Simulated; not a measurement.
Reactions of CH₆InNSi, SMILES `N=[C]([SiH3])[InH2]`.

Program: an electronic-structure code. Geometries: PBE0-D4/def2-TZVP. ΔE: electronic, gas phase. CBS: MP2 limit from def2 TZ/QZ plus the TZ coupled-cluster correction, frozen cores. This one scheme is used for every species. Double bonds are as drawn, so ΔE can hold a change between cis and trans. DFT in def2-TZVPP. Elements past krypton have def2 core potentials. For Br, Ga, Ge, In, Se outer-core shells are correlated without core-valence functions, which leaves a few kJ/mol of doubt a bond. Scalar relativity is left out up to krypton. One conformer a species, not always the lowest. Close contacts that the SMILES don't draw, and that count in the energies: In···N 2.55 Å in `C[C](=N)[InH2]`.

```csv
reaction,ωB97X-V (eV)
`N=[C]([SiH3])[InH2]` + `O[Si](F)(F)Br` → `F[Si](F)(Br)[O][InH2]` + `N=C[SiH3]`,-1.13
`N=[C]([SiH3])[InH2]` + H₂Se → `N=[C]([SeH])[InH2]` + SiH₄,-0.03
`N=[C]([SiH3])[InH2]` + `[CH3][GaH][F]` → `[F][GaH][SiH3]` + `C[C](=N)[InH2]`,-0.20
`N=[C]([SiH3])[InH2]` + NH₃ → `N=[C](N)[InH2]` + SiH₄,-0.25
`N=[C]([SiH3])[InH2]` + NH₃ → `N=C(N)[SiH3]` + `[InH3]`,-0.26
`N=[C]([SiH3])[InH2]` + `S/C=[CH]\[GeH3]` → `S/C=[CH]\[InH2]` + `N=[C]([SiH3])[GeH3]`,-0.08
`N=[C]([SiH3])[InH2]` + H–F → `[F][InH2]` + `N=C[SiH3]`,-1.11
```

Problem. Give the CCSD(T)/CBS values in the same order. (Estimate.)

Solution. The program gave: -1.12, -0.01, -0.13, -0.10, -0.02, -0.08, -0.97 eV.

Largest T1 diagnostic: 0.016, for `[F][InH2]`.

Wall times of runs on species here (2 to 11 atoms): PBE0-D4/def2-TZVPP single point (19 runs), 0.15 to 10 s each on 2 to 4 threads; PBE0-D4/def2-TZVP vibrational analysis (18 runs), 1.2 s to 4.4 min each on 2 to 4 threads, plus one NVIDIA H100 GPU for one of the runs. They ran on various AMD EPYC, Arm Neoverse and Intel Xeon processors (where recorded). Some hosts and some GPUs were shared, and the program was a development build.
